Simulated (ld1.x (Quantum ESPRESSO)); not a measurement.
## Pseudopotential generation for At (Z = 85): PAW, PBE, scalar-relativistic.

At (Z = 85), PAW, made with ld1.x (Quantum ESPRESSO) 7.5 (PBE, scalar-relativistic). Core [Xe], reference 4f14 5d10 6s2 6p5. Waves: 6s (bound): rcut 1.60, rcutus 1.75 bohr; 6s channel at 1.55 Ry: rcut 1.60, rcutus 1.75 bohr; 6p (bound): rcut 1.30, rcutus 1.70 bohr; 6p channel at 2.4 Ry: rcut 1.30, rcutus 1.70 bohr; 5d (bound): rcut 1.70, rcutus 1.85 bohr; 5d channel at -2.25 Ry: rcut 1.70, rcutus 1.85 bohr; 4f (bound): rcut 0.40, rcutus 0.45 bohr; 4f channel at -12.25 Ry: rcut 0.40, rcutus 0.45 bohr. Local part: all-electron potential smoothed inside 0.65 bohr (lloc = -1). Core correction: Bessel-smoothed model core inside 0.40 bohr. Augmentation charge: BESSEL, radius 0.35 bohr.

All-electron outer shells of the reference configuration (PBE, scalar-relativistic, ld1.x):

| shell | level (eV) | outermost node (bohr) | outermost maximum (bohr) |
| --- | --- | --- | --- |
| 4f | -194.49 | – | 0.33 |
| 5s | -186.52 | 0.43 | 0.74 |
| 5p | -116.83 | 0.46 | 0.82 |
| 5d | -39.62 | 0.49 | 0.97 |
| 6s | -19.37 | 0.93 | 1.70 |
| 6p | -6.67 | 1.07 | 2.19 |

Task: Does the generator finish with these settings?

Result: No. ld1.x (Quantum ESPRESSO) 7.5 stopped with "compute_chi: chi too large beyond r_c": the function χ = (ε − T − V_loc)φ does not vanish beyond the cutoff radius.

The calculation behind this lasted 0.17 s of wall time on one thread (processor not recorded).
